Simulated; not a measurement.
Reactions of `FBC(F)Cl`.

Computed with an electronic-structure code on PBE0-D4/def2-TZVP structures; ΔE is electronic, products minus reactants. CCSD(T)/CBS adds triple-zeta CCSD(T) − MP2 to the extrapolated MP2 energy (def2 sets, frozen cores). This one scheme is used for every species. DFT in def2-TZVPP. B3LYP here is the variant with VWN-RPA as its local correlation; programs differ in this. For Br, Ge, Se outer-core shells are correlated without core-valence functions, which leaves a few kJ/mol of doubt a bond. Scalar relativity is left out up to krypton. Each species was taken in one conformer, which may not be the lowest. Close contacts that the SMILES don't draw, and that count in the energies: Cl···B 2.15 Å in `BC(F)Cl`; Cl···B 2.39 Å in `CBC(F)Cl`.

```json
{"reaction": "`FBC(F)Cl` + `N[SiH]([SiH3])Br` → `N[SiH]([SiH3])BF` + `FC(Cl)Br`", "B3LYP-D4 (kJ/mol)": "201", "MP2/CBS(def2) (kJ/mol)": "213", "B2PLYP (kJ/mol)": "205", "PBE-D4 (kJ/mol)": "188", "CCSD(T)/CBS(def2) (kJ/mol)": "205"}
{"reaction": "`FBC(F)Cl` + H₂ → `FCCl` + `BF`", "B3LYP-D4 (kJ/mol)": "-18", "MP2/CBS(def2) (kJ/mol)": "-19", "B2PLYP (kJ/mol)": "-24", "PBE-D4 (kJ/mol)": "-9", "CCSD(T)/CBS(def2) (kJ/mol)": "-20"}
{"reaction": "`FBC(F)Cl` + H–F → `FC(F)Cl` + `BF`", "B3LYP-D4 (kJ/mol)": "44", "MP2/CBS(def2) (kJ/mol)": "59", "B2PLYP (kJ/mol)": "43", "PBE-D4 (kJ/mol)": "48", "CCSD(T)/CBS(def2) (kJ/mol)": "54"}
{"reaction": "`FBC(F)Cl` + `F[SiH2][SiH3]` → `BC(F)Cl` + `F[SiH2][SiH2]F`", "B3LYP-D4 (kJ/mol)": "21", "MP2/CBS(def2) (kJ/mol)": "9", "B2PLYP (kJ/mol)": "19", "PBE-D4 (kJ/mol)": "19", "CCSD(T)/CBS(def2) (kJ/mol)": "16"}
{"reaction": "`FBC(F)Cl` + `C=C(N)[SiH3]` → `C=C([SiH3])NBF` + `FCCl`", "B3LYP-D4 (kJ/mol)": "-138", "MP2/CBS(def2) (kJ/mol)": "-142", "B2PLYP (kJ/mol)": "-139", "PBE-D4 (kJ/mol)": "-131", "CCSD(T)/CBS(def2) (kJ/mol)": "-140"}
{"reaction": "`FBC(F)Cl` + `CC[SeH]` → `CC[Se]BF` + `FCCl`", "B3LYP-D4 (kJ/mol)": "-78", "MP2/CBS(def2) (kJ/mol)": "-88", "B2PLYP (kJ/mol)": "-79", "PBE-D4 (kJ/mol)": "-81", "CCSD(T)/CBS(def2) (kJ/mol)": "-83"}
{"reaction": "`FBC(F)Cl` + `C[SiH3]` → `C[SiH2]C(F)BF` + HCl", "B3LYP-D4 (kJ/mol)": "-47", "MP2/CBS(def2) (kJ/mol)": "-52", "B2PLYP (kJ/mol)": "-45", "PBE-D4 (kJ/mol)": "-44", "CCSD(T)/CBS(def2) (kJ/mol)": "-52"}
{"reaction": "`FBC(F)Cl` + `CBCO` → `OCBF` + `CBC(F)Cl`", "B3LYP-D4 (kJ/mol)": "-16", "MP2/CBS(def2) (kJ/mol)": "-19", "B2PLYP (kJ/mol)": "-15", "PBE-D4 (kJ/mol)": "-18", "CCSD(T)/CBS(def2) (kJ/mol)": "-17"}
{"reaction": "`FBC(F)Cl` + `CC=C=N` → `CBC(F)Cl` + `N=C=CF`", "B3LYP-D4 (kJ/mol)": "206", "MP2/CBS(def2) (kJ/mol)": "221", "B2PLYP (kJ/mol)": "213", "PBE-D4 (kJ/mol)": "195", "CCSD(T)/CBS(def2) (kJ/mol)": "211"}
{"reaction": "`FBC(F)Cl` + `[OH][GeH3]` → `FB[O][GeH3]` + `FCCl`", "B3LYP-D4 (kJ/mol)": "-160", "MP2/CBS(def2) (kJ/mol)": "-162", "B2PLYP (kJ/mol)": "-163", "PBE-D4 (kJ/mol)": "-150", "CCSD(T)/CBS(def2) (kJ/mol)": "-160"}
```

Largest T1 diagnostic: 0.014, for `N=C=CF`.

Wall-clock times of runs on species here (2 to 13 atoms): PBE-D4/def2-TZVPP single point (26 runs), 0.1 to 4.8 s each on 2 to 4 threads, plus one NVIDIA H100 GPU for one of the runs; PBE0-D4/def2-TZVPP single point (26 runs), 0.05 to 6.5 s each on 2 to 4 threads, plus one NVIDIA H100 GPU for one of the runs; B3LYP-D4/def2-TZVPP single point (26 runs), 0.1 to 11 s each on 2 to 4 threads, plus one NVIDIA H100 GPU for one of the runs; PBE0-D4/def2-TZVP relaxation (25 runs), 0.15 to 55 s each on 2 to 4 threads, plus one NVIDIA H100 GPU for one of the runs; CCSD(T)/def2-TZVPP single point (26 runs), 0.1 s to 17 min each on 2 to 4 threads, plus one NVIDIA H100 GPU for 3 of the runs; PBE0-D4/def2-TZVP vibrational analysis (19 runs), 0.15 s to 2.5 min each on 2 to 4 threads. They ran on various AMD EPYC, Arm Neoverse and Intel Xeon processors (where recorded). Some hosts and some GPUs were shared with other jobs. The program was a development build.
